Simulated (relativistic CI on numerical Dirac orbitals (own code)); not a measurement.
## U⁹¹⁺: sensitivity of the levels to the model

Base calculation: Dirac-Coulomb-Breit CI, orbitals from a KLI potential per configuration, model QED.

Configuration list: 1s, 2s, 2p, 3s, 3p, 3d, 4s, 4p, 4d, 4f, 5s, 5p, 5d, 5f, 5g, 6s, 6p, 6d. Levels of other configurations are missing.

Variants: (1) QED terms removed; (2) non-relativistic limit. Shifts of the energy above 1s ²S1/2, in eV, for the lowest level and the first level of each name with at least 55 % of one term (blank where a level changes its place among those of its configuration and J or its character, or is not in the variant):

| Level | Base | Δ(1) | Δ(2) |
| --- | --- | --- | --- |
| 1s ²S1/2 | 0 | 0 | 0 |
| 2p ²P°1/2 | 97616 | +254 | -11262 |
| 2s ²S1/2 | 97690 | +214 | -11335 |
| 2p ²P°3/2 | 102177 | +254 | -15824 |
| 3p ²P°1/2 | 117151 | +262 | -14803 |
| 3s ²S1/2 | 117173 | +250 | -14825 |
| 3d ²D3/2 | 118509 | +265 | -16161 |
| 3p ²P°3/2 | 118512 | +262 | -16164 |
| 3d ²D5/2 | 118857 | +264 | -16510 |
| 4p ²P°1/2 | 123783 | +264 | -15838 |
| 4s ²S1/2 | 123792 | +259 | -15847 |
| 4d ²D3/2 | 124349 | +265 | -16404 |
| 4p ²P°3/2 | 124350 | +264 | -16405 |
| 4f ²F°5/2 | 124497 | +265 | -16552 |
| 4d ²D5/2 | 124497 | +265 | -16552 |
| 4f ²F°7/2 | 124567 | +265 | -16622 |
| 5p ²P°1/2 | 126769 | +265 | -16233 |
| 5s ²S1/2 | 126774 | +262 | -16237 |
| 5d ²D3/2 | 127055 | +265 | -16519 |
| 5p ²P°3/2 | 127056 | +264 | -16520 |
| 5f ²F°5/2 | 127131 | +265 | -16595 |
| 5d ²D5/2 | 127131 | +265 | -16595 |

Time and hardware: 3 timed runs behind this took 0.36 to 2 s of wall time each, on one thread (processor not recorded).
